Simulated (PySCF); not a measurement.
CH5AlS, SMILES [AlH]([CH3])[SH]. Atoms are numbered in the order given.

```xyz
8

Al    -0.5739     0.1736    -0.5207
H     -1.7890    -0.3961    -1.3576
C      0.0329     2.0228    -0.5415
H      1.0817     2.0922    -0.8477
H     -0.0298     2.4696     0.4561
H     -0.5532     2.6466    -1.2209
S      0.4510    -1.2998     0.7360
H      1.3381    -0.4082     1.2129
```
Charge 0, spin multiplicity 1.

Geometry optimised at r2SCAN-D4/def2-TZVP. The geometry has at least one imaginary mode, so it is a saddle point at that level. Other conformers were not sampled.

Calculation: PBE0/def2-TZVPD (PySCF).

Atomic charges (e):

```json
[
 {"atom": "Al1", "meta-Löwdin": "0.64", "IAO": "0.81"},
 {"atom": "H2", "meta-Löwdin": "-0.14", "IAO": "[?]"},
 {"atom": "C3", "meta-Löwdin": "-0.67", "IAO": "-0.83"},
 {"atom": "H4", "meta-Löwdin": "0.14", "IAO": "[?]"},
 {"atom": "H5", "meta-Löwdin": "0.14", "IAO": "[?]"},
 {"atom": "H6", "meta-Löwdin": "0.13", "IAO": "[?]"},
 {"atom": "S7", "meta-Löwdin": "-0.35", "IAO": "-0.37"},
 {"atom": "H8", "meta-Löwdin": "0.11", "IAO": "[?]"}
]
```

### Question
Complete the blanks. (The exact figures need the calculation; the answer reports its results.)

### Answer

- H2, IAO: -0.20
- H4, IAO: 0.16
- H5, IAO: 0.16
- H6, IAO: 0.16
- H8, IAO: 0.11
